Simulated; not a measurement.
Reactions of AlBrH₂, SMILES `[AlH2][Br]`.

Gas-phase electronic energies from the program, PBE0-D4/def2-TZVP geometries. CCSD(T)/CBS is the MP2 limit (def2-TZVPP, def2-QZVPP) plus CCSD(T) − MP2 in def2-TZVPP, frozen cores. This one scheme is used for every species, atoms too. Open shells (•) are unrestricted, without spin–orbit coupling. Spin–orbit coupling would lower the free atoms: a little for F. def2 core potentials past Kr. Bonds to Br, Te are less sure, by a few kJ/mol each and by 10 to 20 or more in all where they break to atoms, as the def2 sets lack core-valence functions. Scalar relativity is left out up to krypton. One conformer a species, not always the lowest.

Q: Order these by ΔE at CCSD(T)/CBS, lowest first. (Best estimate.)
A. `[AlH2][Br]` + `CC(C)BN` → `[NH2][AlH][Br]` + `BC(C)C`
B. `[AlH2][Br]` + `CB[TeH]` → `CB[Te][AlH2]` + HBr
C. `[AlH2][Br]` + `B[SiH2]BO` → `B[SiH2][B](O)[AlH2]` + HBr
D. `[AlH2][Br]` + CH₃NH₂ → `C[NH][AlH2]` + HBr
E. `[AlH2][Br]` + `F[SiH]([SiH3])O[SiH3]` → `[SiH3][O][AlH][Br]` + `F[SiH2][SiH3]`
F. `[AlH2][Br]` + `O[SiH2]O` → `O[SiH2][O][AlH2]` + HBr
G. `[AlH2][Br]` + F• → `[AlH][Br]`• + H–F

A: G (-227.0 kJ/mol), E (-38.6 kJ/mol), F (+6.6 kJ/mol), A (+41.6 kJ/mol), B (+59.3 kJ/mol), D (+70.5 kJ/mol), C (+213.9 kJ/mol).

Largest T1 diagnostic: 0.020, for `B[SiH2][B](O)[AlH2]`.

Wall-clock times of runs on species here (2 to 15 atoms): PBE0-D4/def2-TZVPP single point (18 runs), 0.15 to 6 s each; PBE0-D4/def2-TZVP vibrational analysis (17 runs), 1.2 s to 5.3 min each. They ran on 2 to 4 threads of various AMD EPYC, Arm Neoverse and Intel Xeon processors (where recorded). Some hosts were shared, so the times are rough. The program was a development build.
